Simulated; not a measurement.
`[NH2][AlH][SiH3]` + `C=N` → `C=[N][AlH][SiH3]` + NH₃ at 700 K and 1 bar (ligand exchange at the Al–N bond).

Program: an electronic-structure code. Geometries: PBE0-D4/def2-TZVP. ΔE: electronic, gas phase. CBS: MP2 limit from def2 TZ/QZ plus the TZ coupled-cluster correction, frozen cores. This one scheme is used for every species. Each species was taken in one conformer, which may not be the lowest.

```
           species  CCSD(T)/CBS energy (Eh)  H − E (kJ/mol)  S (J/(mol·K))
`[NH2][AlH][SiH3]`               -589.42853           221.1          435.9
             `C=N`                -94.52360           135.6          268.6
`C=[N][AlH][SiH3]`               -627.43666           239.9          475.1
               NH₃                -56.50880           116.9          226.5
```

H − E and S are ideal-gas, rigid-rotor, harmonic terms from PBE0-D4/def2-TZVP, for one conformer and one mirror image of each species. 1 Eh = 2625.50 kJ/mol, R = 8.31446 J/(mol·K).

Question: By hand: ΔE, ΔH, ΔS and ΔG.

Answer: ΔE = (-627.43666) + (-56.50880) − (-589.42853) − (-94.52360) = 0.00667 Eh = 17.5 kJ/mol. Δ(H − E) = 239.9 + 116.9 − 221.1 − 135.6 = 0.1, so ΔH = 17.6 kJ/mol. ΔS = 475.1 + 226.5 − 435.9 − 268.6 = -2.9 J/(mol·K). ΔG = 17.6 − 700 × (-2.9)/1000 = 19.6 kJ/mol.

Question: By hand: the equilibrium constant, and the temperature at which ΔG would vanish if ΔH and ΔS stayed fixed.

Answer: log₁₀ K = −ΔG/(RT ln 10) = -1.5. ΔH and −TΔS have one sign here, so there is no such temperature.

The number of gas molecules stays the same, so ΔS is small and ΔH decides. A doubt of 5 kJ/mol in ΔE shifts log₁₀ K by 0.4 here. Other conformers and mirror images would add mixing entropy, several J/(mol·K) or more a flexible species. Modes under 60 cm⁻¹, often nearly free rotors, make the harmonic entropy too high. These are equilibria of isolated gas molecules and say nothing of rates. Largest T1 diagnostic: 0.015 (customary marks: 0.02 for closed shells, 0.045 for open ones).

ΔS is within the doubt of such terms, so its sign, and with it that verdict, could turn.

Wall times of runs on species here (4 to 10 atoms): PBE0-D4/def2-TZVP relaxation (4 runs), 2.4 s to 3.9 min each; PBE0-D4/def2-TZVP vibrational analysis (4 runs), 7.5 s to 2.1 min each. They ran on 2 threads of various AMD EPYC and Intel Xeon processors (where recorded). Some hosts were shared, so the times are rough. The program was a development build.
